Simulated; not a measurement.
Two structures of C$_{2}$H$_{10}$OSi, singlet, reached by relaxing down either side of one saddle point (PBE0-D4/def2-TZVP). Energies are electronic, without zero-point energy. Computed with an electronic-structure code (basis: def2-TZVPP and def2-QZVPP); correlated methods freeze the cores. Extrapolation: Hartree–Fock as exp(−7.88 √X), correlation as X^−2.97. First:

Si1  (-1.170, 0.556, -1.106)
H2  (-0.532, 1.819, -0.631)
H3  (-0.107, -0.296, -1.706)
H4  (-2.116, 0.931, -2.194)
C5  (-2.054, -0.320, 0.284)
H6  (1.187, 1.080, 0.760)
O7  (1.240, 0.195, 1.129)
C8  (2.342, -0.468, 0.548)
H9  (-1.339, -0.569, 1.069)
H10  (-2.836, 0.314, 0.709)
H11  (-2.520, -1.240, -0.074)
H12  (2.242, -0.561, -0.540)
H13  (3.291, 0.030, 0.777)
H14  (2.372, -1.471, 0.975)
(Å)

Second:

| atom | x (Å) | y (Å) | z (Å) |
| --- | --- | --- | --- |
| Si1 | -0.4651 | -0.8179 | -0.6797 |
| H2 | 0.2768 | 2.5231 | 2.2193 |
| H3 | -0.2099 | -2.2511 | -0.3485 |
| H4 | -0.3584 | -0.6776 | -2.1621 |
| C5 | -2.1256 | -0.2659 | -0.0649 |
| H6 | 0.3051 | 1.9670 | 1.7197 |
| O7 | 0.6682 | 0.1296 | 0.0497 |
| C8 | 2.0475 | -0.0150 | -0.1872 |
| H9 | -2.1929 | -0.3760 | 1.0195 |
| H10 | -2.3022 | 0.7823 | -0.3155 |
| H11 | -2.9189 | -0.8649 | -0.5197 |
| H12 | 2.2942 | 0.1541 | -1.2421 |
| H13 | 2.5792 | 0.7249 | 0.4142 |
| H14 | 2.4021 | -1.0126 | 0.0976 |

Question: Which bonds change from the first to the second?

Answer: CH₆Si ([CH3][SiH3]) + CH₄O ([CH3][OH]) → C₂H₈OSi (CO[SiH2]C) + H₂; bonds formed: Si1–O7, H2–H6; bonds broken: Si1–H2, H6–O7.

Question: Give the saddle point's structure and its height above each. (An estimate is asked for; the value comes from the calculation.)

Answer: Computed: 157.3 kJ/mol above the first and 225.4 kJ/mol above the second (CCSD(T) at an estimated basis limit (MP2 extrapolated from triple and quadruple zeta, plus CCSD(T) − MP2 in triple zeta)).
Si1  (-0.555, 0.043, -0.489)
H2  (-0.412, 1.630, 0.288)
H3  (-0.153, -1.366, -0.868)
H4  (-0.473, 0.737, -1.805)
C5  (-2.259, -0.205, 0.241)
H6  (0.593, 1.141, 0.638)
O7  (0.970, 0.107, 0.579)
C8  (2.276, -0.248, 0.135)
H9  (-2.160, -0.559, 1.271)
H10  (-2.829, 0.725, 0.259)
H11  (-2.807, -0.967, -0.320)
H12  (2.673, 0.514, -0.539)
H13  (2.927, -0.352, 1.003)
H14  (2.208, -1.200, -0.392)
(Å)

T1 diagnostic: at most 0.012.

Labels in which every atom is bracketed show which atoms are joined, not bond orders.

For scale, one of the runs: CCSD(T)/def2-TZVPP, 275 basis functions, launched by `dft run in.yaml --threads 8 --pin off --events-out ev --progress --plain --max-ram 19148MiB`. The run took 32 s on 8 CPU threads of an AMD EPYC 9R45 (shared host), with 7.5 GiB of host memory at its peak.
